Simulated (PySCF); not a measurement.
## MSe for M along the sixth-period p block

r²SCAN with double-zeta basis sets in PySCF, for the lowest determinant that a PBE0 search found; no spin–orbit coupling. De refers to high-spin ground-configuration atoms. A positive dipole means M(−)Se(+).

```json
{"M": "Tl", "basis": "def2-SVP", "state (unpaired electrons)": "doublet (π ↑)", "Re (Å)": "2.734", "ωe (cm⁻¹)": "177", "De (eV)": "2.91", "μ (D)": "-3.39"}
{"M": "Pb", "basis": "def2-SVP", "state (unpaired electrons)": "singlet (closed shell)", "Re (Å)": "2.432", "ωe (cm⁻¹)": "288", "De (eV)": "4.32", "μ (D)": "-3.63"}
{"M": "Bi", "basis": "def2-SVP", "state (unpaired electrons)": "doublet (π ↑)", "Re (Å)": "2.450", "ωe (cm⁻¹)": "281", "De (eV)": "2.82", "μ (D)": "-2.75"}
{"M": "At", "basis": "def2-SVP", "state (unpaired electrons)": "doublet (π ↑)", "Re (Å)": "2.573", "ωe (cm⁻¹)": "237", "De (eV)": "2.12", "μ (D)": "-1.23"}
```

Task: By what factor does the harmonic wavenumber vary along the series?

Result: At r²SCAN it runs from 177 cm⁻¹ (TlSe) to 288 cm⁻¹ (PbSe), a factor of 1.63.

The state changes along the series, so neighbouring rows are not always alike in their bonding.

Spin–orbit coupling is left out, which matters for elements this heavy, above all for dissociation energies. States were picked by a PBE0 search and need not be the measured ground states.
